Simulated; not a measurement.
`Br[SiH]1CC1` + `BCC(F)Br` → `BC[SiH]1CC1` + `FC(Br)Br`  (formal exchange of groups at the Si–Br bond)

Isolated molecules relaxed with PBE0-D4/def2-TZVP; ΔE leaves out vibrations. CBS: MP2 limit from def2 TZ/QZ plus the TZ coupled-cluster correction, frozen cores. Functionals use def2-TZVPP. B3LYP here is the variant with VWN-RPA as its local correlation; programs differ in this. For Br outer-core shells are correlated without core-valence functions, which leaves a few kJ/mol of doubt a bond. Scalar relativity is left out up to krypton. One conformer a species, not always the lowest.

`Br[SiH]1CC1`:

Z-matrix (Å, degrees):
```
Si
C 1 1.831
C 1 1.831 2 50.4
Br 1 2.207 2 119.6 3 -105.5
H 1 1.474 2 122.0 3 107.1
H 2 1.086 1 119.8 3 -107.2
H 2 1.085 1 119.3 3 106.5
H 3 1.085 1 119.3 2 -106.5
H 3 1.086 1 119.8 2 107.3
```

`BCC(F)Br`:

```xyz
10

B    -0.278    0.200    1.488
C     0.405    0.374    0.098
C    -0.184   -0.455   -1.004
F    -1.467   -0.068   -1.242
Br    0.820   -0.279   -2.676
H    -1.016   -0.715    1.711
H    -0.014    0.967    2.366
H     1.453    0.074    0.258
H     0.465    1.425   -0.206
H    -0.184   -1.524   -0.792
```

`BC[SiH]1CC1`:

```xyz
14

B    -0.024   -1.149   -1.544
C     1.039   -0.053   -1.375
Si   -0.046    0.840   -0.115
C    -0.959   -0.146    1.187
C     0.228    0.673    1.704
H     0.055   -2.182   -0.947
H    -0.971   -0.958   -2.254
H     1.994   -0.321   -0.926
H     1.160    0.651   -2.200
H    -0.751    2.034   -0.623
H    -1.946    0.203    1.470
H    -0.864   -1.224    1.236
H     1.090    0.111    2.050
H    -0.006    1.523    2.336
```

`FC(Br)Br`:

Z-matrix (Å, degrees):
```
C
F 1 1.338
Br 1 1.927 2 109.7
Br 1 1.927 2 109.7 3 -123.5
H 1 1.086 2 110.2 3 118.3
```

(1) Is it downhill or uphill in electronic energy at CCSD(T)/CBS, and by how much? (Estimate.)

(2) What do these levels give: ωB97M-V, B2PLYP, PBE, PBE0, B3LYP, HF/def2-TZVPP, SCS-MP2/def2-TZVPP, CCSD/def2-TZVPP, MP2/def2-QZVPP, SCS-MP2/def2-QZVPP, MP2/CBS(def2), CCSD/CBS(def2)? (An estimate is asked.)

Largest T1 diagnostic among the species: 0.012.

## Answers

(1) Computed: Uphill: ΔE = +1.25 eV.

(2) The program gave: ωB97M-V 1.21, B2PLYP 1.24, PBE 1.01, PBE0 1.17, B3LYP 1.23, HF/def2-TZVPP 1.69, SCS-MP2/def2-TZVPP 1.26, CCSD/def2-TZVPP 1.30, MP2/def2-QZVPP 1.22, SCS-MP2/def2-QZVPP 1.28, MP2/CBS(def2) 1.24, CCSD/CBS(def2) 1.34 eV.

From PBE to PBE0 (25 % exact exchange), in def2-TZVPP and without D4, ΔE moves by +0.16 eV. The D4 term adds −0.05 eV with B3LYP and −0.03 eV with PBE0; it sums over pairs of atoms, weighted by their polarisabilities, and B3LYP, whose exchange is more repulsive, gets the larger term.

Wall times of runs on species here (5 to 14 atoms): PBE0-D4/def2-TZVPP single point (4 runs), 1.9 to 4.6 s each; B97M-V/def2-TZVPP single point (2 runs), 6 to 11 s each; wB97M-V/def2-TZVPP single point (4 runs), 8 to 14 s each; PBE0-D4/def2-TZVP relaxation (4 runs), 16 to 67 s each; CCSD(T)/def2-TZVPP single point (4 runs), 59 s to 3.4 min each; PBE0-D4/def2-TZVP vibrational analysis (2 runs), 59 s to 4.2 min each. They ran on 4 threads of various AMD EPYC and Arm Neoverse processors. The hosts were shared with other jobs. The program was a development build.
